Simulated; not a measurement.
A set of 12 reactions (isomerisation), with CCSD(T)/CBS values in kJ/mol:

```csv
reaction,ΔE
`C=N[CH](O)[GeH3]` → `C=C(N)[O][GeH3]`,-102.1
`CN([SiH3])C=O` → `C=NCO[SiH3]`,59.2
`N=C([SiH3])CN` → `NC1NC[SiH2]1`,34.3
`C[NH][AlH][SiH3]` → `NC[SiH2][AlH2]`,124.1
`CB(F)CO` → `BC(F)OC`,303.8
`F[C@@H]1CO[C@@H](F)C1` → `F[C@@H]1CCO[C@H]1F`,2.8
`C[SiH2][SiH2]N` → `CN([SiH3])[SiH3]`,20.6
`F[SiH](Cl)N[SiH3]` → `N[Si](F)([SiH3])Cl`,63.3
`O=CCCO` → `CC=C(O)O`,-8.2
`[CH2]1[SiH2][CH2][GaH]1` → `C[CH]1[SiH2][GaH]1`,138.3
`C=N[SiH](O)[SiH3]` → `N=C([SiH3])O[SiH3]`,63.5
`C=C1O[SiH]1OC` → `C=COC(=O)[SiH3]`,86.0
```

Computed with an electronic-structure code on PBE0-D4/def2-TZVP structures; ΔE is electronic, products minus reactants. CBS: MP2 limit from def2 TZ/QZ plus the TZ coupled-cluster correction, frozen cores. DFT in def2-TZVPP. B3LYP here is the variant with VWN-RPA as its local correlation; programs differ in this. For Ga, Ge outer-core shells are correlated without core-valence functions, which leaves a few kJ/mol of doubt a bond. Scalar relativity is left out up to krypton. Each species was taken in one conformer, which may not be the lowest. Close contacts that the SMILES don't draw, and that count in the energies: Si···N 2.37 Å in `NC1NC[SiH2]1`.

Give the mean, mean absolute and largest difference (level minus CCSD(T)/CBS, kJ/mol) for: r2SCAN-D4, PBE0-D4, B3LYP-D4, ωB97X-V, ωB97M-V, PBE, PBE0, HF/def2-TZVPP, MP2/def2-TZVPP, CCSD(T)/def2-TZVPP, MP2/def2-QZVPP, SCS-MP2/def2-QZVPP, HF/CBS(def2), CCSD/CBS(def2). (Estimate.)

The calculation gave: 
| level | mean | mean absolute | largest |
| --- | --- | --- | --- |
| r2SCAN-D4 | -2.0 | 6.8 | 14.5 |
| PBE0-D4 | -3.3 | 8.3 | -16.0 |
| B3LYP-D4 | -2.9 | 6.1 | -15.5 |
| ωB97X-V | -3.1 | 5.0 | -12.9 |
| ωB97M-V | -2.1 | 3.6 | -8.9 |
| PBE | -4.1 | 11.1 | -22.8 |
| PBE0 | -3.1 | 8.3 | 16.4 |
| HF/def2-TZVPP | -2.7 | 12.8 | 28.2 |
| MP2/def2-TZVPP | 1.5 | 5.6 | 9.2 |
| CCSD(T)/def2-TZVPP | -0.8 | 2.8 | -8.1 |
| MP2/def2-QZVPP | 2.0 | 6.2 | 12.7 |
| SCS-MP2/def2-QZVPP | 0.8 | 4.8 | -11.8 |
| HF/CBS(def2) | -2.4 | 13.0 | 27.6 |
| CCSD/CBS(def2) | 0.4 | 1.5 | -3.3 |

The largest T1 diagnostic in the set is 0.016, for `C=COC(=O)[SiH3]` (customary mark 0.02).

CCSD(T)/CBS is a level of theory with its own doubt, and the functionals carry their triple-zeta basis error, so these figures describe this set and don't rank the functionals.

Wall-clock times of runs on species here (10 to 13 atoms): PBE0-D4/def2-TZVPP single point (24 runs), 1.5 to 4.6 s each; B3LYP-D4/def2-TZVPP single point (24 runs), 2.3 to 8 s each; B97M-V/def2-TZVPP single point (17 runs), 3.8 to 13 s each; wB97M-V/def2-TZVPP single point (24 runs), 4.9 to 16 s each; PBE0-D4/def2-TZVP relaxation (24 runs), 14 to 68 s each; PBE0-D4/def2-TZVP vibrational analysis (17 runs), 84 s to 5.1 min each. They ran on 4 threads of various AMD EPYC, Arm Neoverse and Intel Xeon processors (where recorded). Some hosts were shared with other jobs. The program was a development build.
